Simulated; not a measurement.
Results of a calculation; reference values are marked as such.
Neutral flerovium, configuration [Rn] 5f14 6d10 7s2 7p2 (a chosen configuration; the ground configuration is not known). Code: a radial shooting solver on a logarithmic mesh with Libxc functionals. Model: scalar-relativistic Kohn-Sham, exchange-only LDA, spin-polarised, spherical densities, finite nucleus; open shells are filled with parallel spins first (spin-orbit coupling, left out, can overturn this in heavy ions); Fermi nuclear charge, rms radius 6.1 fm (estimated from 0.836 A^(1/3) + 0.57 fm).

Unscreened Slater integrals over Kohn-Sham orbitals (cm^-1). They are taken over the spin-up orbitals.

integral,value
"F0(7p,7p)",54362
"F2(7p,7p)",28664
"F0(7p,7s)",65062
"G1(7p,7s)",28895
"F0(7p,6d)",68322
"F2(7p,6d)",20937
"G1(7p,6d)",9496.4
"G3(7p,6d)",7300.2
"F0(7p,6p)",70235
"F2(7p,6p)",13964
"G0(7p,6p)",1902.1
"G2(7p,6p)",2635.0
"F0(7s,7s)",90135
"F0(7s,6d)",102340
"G2(7s,6d)",34810
"F0(7s,6p)",109670
"G1(7s,6p)",12764
"F0(6d,6d)",127290
"F2(6d,6d)",67525
"F4(6d,6d)",45311
"F0(6d,6p)",145790
"F2(6d,6p)",71931
"G1(6d,6p)",81004
"G3(6d,6p)",51169
"F0(6p,6p)",178440
"F2(6p,6p)",97801

Derived for the open shells (J is the average intra-shell exchange parameter used in DFT+U). 7p: J = F2/5 = 5733 cm^-1.

The run behind this took 0.3 s of wall time on one thread (processor not recorded).
